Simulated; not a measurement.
All-electron atom: the californium ion Cf26+ in [Kr] 4d10 4f14 5s2 5p5.5 5d4 6p0.5 (fractional occupations, a model configuration). Calculated with a radial shooting solver on a logarithmic mesh with Libxc functionals: Dirac Kohn-Sham, LDA (Slater exchange, Perdew-Wang correlation), spin-unpolarised, spherical densities, point nucleus; open shells fill j = l - 1/2 first.

Spin-orbit splittings of the eigenvalues, e(l+1/2) - e(l-1/2), with zeta = 2 splitting/(2l+1) and mean radii in bohr:

shell  occ.  splitting (eV)  zeta (eV)  <r> j=l-1/2  <r> j=l+1/2
2p        6            5268       3512      0.04100      0.05209
3p        6            1236      824.0       0.1249       0.1447
3d       10           241.1      96.44       0.1243       0.1300
4p        6           336.5      224.3       0.2845       0.3221
4d       10           60.79      24.32       0.3155       0.3262
4f       14           16.93      4.838       0.3078       0.3128
5p      5.5           99.08      66.05       0.5777       0.6392
5d        4           17.24      6.897       0.6691       0.6856
5f        0           4.320      1.234       0.7382       0.7452
6p      0.5           40.34      26.89        1.008        1.089

The run behind this took 0.17 s of wall time on one thread of Arm Neoverse V2. The host was shared with other jobs, which can slow a run.
